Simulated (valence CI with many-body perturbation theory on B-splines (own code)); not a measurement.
## E1 transitions of Bh²⁺

Computed by valence CI with perturbative core correlation (CI+MBPT): five valence electrons over a frozen Dirac-Fock core [Rn] 5f14, radial functions for each j: 7 s, 7 p, 8 d, 6 f, 4 g, 1 h, with the one-electron correlation potential Σ1 (screened to all orders), the two-electron term Σ2, the three-electron term Σ3, Breit, model QED; selected single and double excitations, second order for the rest, scaled by the run's own slope (own B-spline code, finite nucleus).

No measured spectrum was set against this ion. As an estimate, terms of the open shell hold to 2 to 4 % of their energy, and close levels can change places; different configurations can be misplaced against each other by 1,000 to 8,000 cm⁻¹. Among the levels kept, up to 2400 cm⁻¹ of a level comes from second order outside the variational space, and about a tenth of that is noise between levels of different J, which matters for small intervals.

Lines 351 to 400 of 589 in falling wavelength, among levels below 93959 cm⁻¹, chosen from the strongest by gf and those to the six lowest levels. Wavelengths and rates use the calculated energies, so an error of 2000 cm⁻¹ moves a line at 1550 Å by 3.1 % and its rate by three times that or more. Electric multipoles are in the length gauge, E1 and E2 with the static RPA response of the core. Weak lines are less certain than strong ones. Lines between different terms over intervals too small for the method are left out, as are lines whose strength nearly cancels. Where a level lies close to another of its J and parity, the split of strength between their lines is uncertain. The highest levels of a list are the least certain.

Levels are named by their leading jj configuration (3d3/2^4 stands for four electrons in 3d with j = 3/2), which in mixed levels can hold well under half, so a name can repeat and another be missing. Letters in brackets count levels of one name in rising energy.

| λ vac (Å) | Upper | Lower | A (s⁻¹) | S (a.u.) |
| --- | --- | --- | --- | --- |
| 1550 | (6d3/2^2 6d5/2^2 7p1/2) J=7/2 [c] | (6d3/2^3 6d5/2 7s) J=9/2 | 1.77e+07 | 2.61e-01 |
| 1549 | (6d3/2^4 7p3/2) J=3/2 | (6d3/2^2 6d5/2 7s^2) J=5/2 [a] | 1.08e+08 | 7.95e-01 |
| 1549 | (6d3/2^2 6d5/2 7s 7p3/2) J=7/2 | (6d3/2^2 6d5/2^2 7s) J=7/2 [a] | 1.54e+08 | 2.26e+00 |
| 1547 | (6d3/2^2 6d5/2^2 7p1/2) J=7/2 [d] | (6d3/2^3 6d5/2 7s) J=5/2 [b] | 2.19e+07 | 3.20e-01 |
| 1546 | (6d3/2 6d5/2^2 7s 7p1/2) J=7/2 [a] | (6d3/2^4 6d5/2) J=5/2 | 4.92e+06 | 7.18e-02 |
| 1545 | (6d3/2 6d5/2^2 7s 7p1/2) J=5/2 [c] | (6d3/2^3 6d5/2^2) J=5/2 [a] | 1.20e+08 | 1.31e+00 |
| 1545 | (6d3/2 6d5/2^2 7s 7p1/2) J=5/2 [b] | (6d3/2^3 6d5/2 7s) J=5/2 [b] | 1.12e+08 | 1.23e+00 |
| 1545 | (6d3/2^2 6d5/2 7s 7p1/2) J=3/2 [e] | (6d3/2^4 6d5/2) J=5/2 | 4.59e+06 | 3.34e-02 |
| 1545 | (6d3/2 6d5/2^2 7s 7p1/2) J=5/2 [e] | (6d3/2^2 6d5/2^2 7s) J=7/2 [a] | 2.48e+07 | 2.71e-01 |
| 1543 | (6d3/2 6d5/2^2 7s 7p1/2) J=7/2 [d] | (6d3/2^2 6d5/2 7s^2) J=9/2 | 3.28e+07 | 4.75e-01 |
| 1543 | (6d3/2^2 6d5/2 7s 7p3/2) J=3/2 [b] | (6d3/2^2 6d5/2^3) J=5/2 [a] | 4.78e+07 | 3.47e-01 |
| 1542 | (6d3/2^2 6d5/2^2 7p1/2) J=7/2 [d] | (6d3/2^3 6d5/2 7s) J=7/2 [c] | 6.27e+07 | 9.09e-01 |
| 1541 | (6d3/2 6d5/2^2 7s 7p1/2) J=5/2 [b] | (6d3/2^3 6d5/2 7s) J=7/2 [c] | 5.43e+07 | 5.88e-01 |
| 1538 | (6d3/2^2 6d5/2^2 7p1/2) J=1/2 [b] | (6d3/2^2 6d5/2^2 7s) J=1/2 [a] | 1.87e+08 | 6.72e-01 |
| 1536 | (6d3/2^2 6d5/2 7s 7p3/2) J=1/2 | (6d3/2^3 6d5/2 7s) J=3/2 [b] | 1.03e+08 | 3.68e-01 |
| 1534 | (6d3/2^2 6d5/2^2 7p1/2) J=9/2 [b] | (6d3/2^3 6d5/2 7s) J=9/2 | 1.74e+08 | 3.10e+00 |
| 1533 | (6d3/2^3 6d5/2 7p3/2) J=5/2 | (6d3/2^3 6d5/2 7s) J=5/2 [b] | 4.03e+07 | 4.30e-01 |
| 1531 | (6d3/2^2 6d5/2^2 7p1/2) J=7/2 [c] | (6d3/2^4 6d5/2) J=5/2 | 5.67e+06 | 8.04e-02 |
| 1529 | (6d3/2 6d5/2^2 7s 7p1/2) J=7/2 [a] | (6d3/2^3 6d5/2 7s) J=7/2 [a] | 6.15e+07 | 8.68e-01 |
| 1529 | (6d3/2^3 6d5/2 7p3/2) J=5/2 | (6d3/2^3 6d5/2 7s) J=7/2 [c] | 1.34e+08 | 1.42e+00 |
| 1527 | (6d3/2 6d5/2^2 7s 7p1/2) J=7/2 [e] | (6d3/2^3 6d5/2^2) J=5/2 [a] | 2.43e+07 | 3.42e-01 |
| 1526 | (6d3/2 6d5/2^2 7s 7p1/2) J=11/2 | (6d3/2^2 6d5/2^2 7s) J=9/2 [a] | 1.08e+07 | 2.27e-01 |
| 1525 | (6d3/2^2 6d5/2 7s 7p1/2) J=3/2 [b] | (6d3/2^4 7s) J=1/2 | 1.48e+07 | 1.04e-01 |
| 1522 | (6d3/2^2 6d5/2^2 7p1/2) J=5/2 [b] | (6d3/2^3 6d5/2 7s) J=5/2 [a] | 1.12e+07 | 1.17e-01 |
| 1521 | (6d3/2^3 7s 7p3/2) J=3/2 | (6d3/2^2 6d5/2^2 7s) J=1/2 [a] | 3.73e+07 | 2.59e-01 |
| 1520 | (6d3/2 6d5/2 7s^2 7p1/2) J=5/2 | (6d3/2^3 6d5/2 7s) J=7/2 [a] | 5.78e+07 | 6.02e-01 |
| 1520 | (6d3/2 6d5/2^2 7s 7p1/2) J=5/2 [c] | (6d3/2^3 6d5/2 7s) J=3/2 [b] | 2.81e+07 | 2.93e-01 |
| 1520 | (6d3/2 6d5/2 7s^2 7p1/2) J=9/2 | (6d3/2^3 6d5/2 7s) J=7/2 [b] | 2.15e+07 | 3.72e-01 |
| 1518 | (6d3/2^2 6d5/2^2 7p1/2) J=11/2 [c] | (6d3/2^2 6d5/2^2 7s) J=9/2 [a] | 2.87e+07 | 5.95e-01 |
| 1514 | (6d3/2^2 7s^2 7p3/2) J=5/2 | (6d3/2^2 6d5/2^3) J=5/2 [a] | 2.51e+07 | 2.58e-01 |
| 1514 | (6d3/2^2 6d5/2^2 7p1/2) J=7/2 [c] | (6d3/2^3 6d5/2 7s) J=7/2 [a] | 2.03e+08 | 2.78e+00 |
| 1514 | (6d3/2^2 6d5/2 7s 7p1/2) J=7/2 [e] | (6d3/2^2 6d5/2 7s^2) J=5/2 [a] | 1.79e+07 | 2.45e-01 |
| 1511 | (6d3/2^3 7s 7p3/2) J=3/2 | (6d3/2^4 6d5/2) J=5/2 | 1.65e+08 | 1.13e+00 |
| 1510 | (6d3/2^3 6d5/2 7p1/2) J=5/2 | (6d3/2^3 7s^2) J=3/2 | 2.77e+07 | 2.82e-01 |
| 1508 | (6d3/2 6d5/2^2 7s 7p1/2) J=5/2 [e] | (6d3/2^3 6d5/2^2) J=5/2 [a] | 4.65e+07 | 4.72e-01 |
| 1508 | (6d3/2^2 6d5/2 7s 7p1/2) J=5/2 [d] | (6d3/2^3 6d5/2 7s) J=5/2 [a] | 1.82e+08 | 1.84e+00 |
| 1505 | (6d3/2^2 6d5/2 7s 7p3/2) J=9/2 | (6d3/2^2 6d5/2^2 7s) J=9/2 [a] | 1.70e+08 | 2.86e+00 |
| 1504 | (6d3/2 6d5/2^2 7s 7p1/2) J=1/2 [a] | (6d3/2^3 6d5/2 7s) J=3/2 [a] | 4.31e+07 | 1.45e-01 |
| 1503 | (6d3/2^2 6d5/2 7s 7p1/2) J=3/2 [d] | (6d3/2^3 6d5/2 7s) J=3/2 [a] | 1.90e+08 | 1.27e+00 |
| 1498 | (6d3/2^2 6d5/2 7s 7p1/2) J=1/2 [a] | (6d3/2^4 7s) J=1/2 | 3.98e+07 | 1.32e-01 |
| 1496 | (6d3/2 6d5/2^2 7s 7p1/2) J=9/2 [b] | (6d3/2^2 6d5/2 7s^2) J=9/2 | 1.29e+07 | 2.12e-01 |
| 1496 | (6d3/2^2 6d5/2 7s 7p1/2) J=7/2 [d] | (6d3/2^3 6d5/2 7s) J=5/2 [a] | 8.82e+07 | 1.17e+00 |
| 1495 | (6d3/2^3 6d5/2 7p3/2) J=3/2 [a] | (6d3/2^3 6d5/2 7s) J=5/2 [b] | 3.38e+08 | 2.23e+00 |
| 1491 | (6d3/2^3 7s 7p3/2) J=5/2 [b] | (6d3/2^3 6d5/2 7s) J=5/2 [b] | 3.64e+07 | 3.57e-01 |
| 1490 | (6d3/2^2 6d5/2 7s 7p3/2) J=3/2 [b] | (6d3/2^3 6d5/2^2) J=5/2 [a] | 5.54e+07 | 3.62e-01 |
| 1489 | (6d3/2 6d5/2^2 7s 7p1/2) J=3/2 [b] | (6d3/2^2 6d5/2 7s^2) J=5/2 [a] | 5.62e+07 | 3.66e-01 |
| 1487 | (6d3/2^3 7s 7p3/2) J=5/2 [b] | (6d3/2^3 6d5/2 7s) J=7/2 [c] | 6.85e+07 | 6.67e-01 |
| 1485 | (6d3/2 6d5/2^2 7s 7p1/2) J=3/2 [b] | (6d3/2^2 6d5/2 7s^2) J=3/2 | 7.38e+07 | 4.78e-01 |
| 1485 | (6d3/2^4 7p3/2) J=3/2 | (6d3/2^4 6d5/2) J=5/2 | 2.67e+08 | 1.72e+00 |
| 1483 | (6d3/2^2 6d5/2 7s 7p1/2) J=3/2 [f] | (6d3/2^2 6d5/2^2 7s) J=1/2 [a] | 3.84e+07 | 2.48e-01 |

Run time: the run behind this took 13 min of wall time on one thread of Intel Xeon at 2.3 GHz. The host was shared with other jobs.
